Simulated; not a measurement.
`[SiH3][O][In][Br]` radical. Charge 0, multiplicity 2. In: def2 effective core potential.

Z-matrix (Å, degrees):
```
Si
O 1 1.633
H 1 1.491 2 111.5
H 1 1.486 2 108.7 3 119.9
H 1 1.491 2 111.6 3 -120.2
In 2 1.993 1 138.1 3 62.3
Br 6 2.501 2 116.3 1 -179.0
```

List the harmonic frequencies (cm⁻¹, unscaled) at PBE0-D4/def2-TZVP. (Best estimate.)

The program gave: 4, 41, 48, 114, 233, 419, 717, 725, 949, 958, 972, 986, 2191, 2196, 2221.

Wall times of runs on this molecule (7 atoms): PBE0-D4/def2-TZVP relaxation, 75 s; PBE0-D4/def2-TZVP vibrational analysis, 3.2 min. They ran on 4 threads of Arm Neoverse V1. The hosts were shared, and the program was a development build.
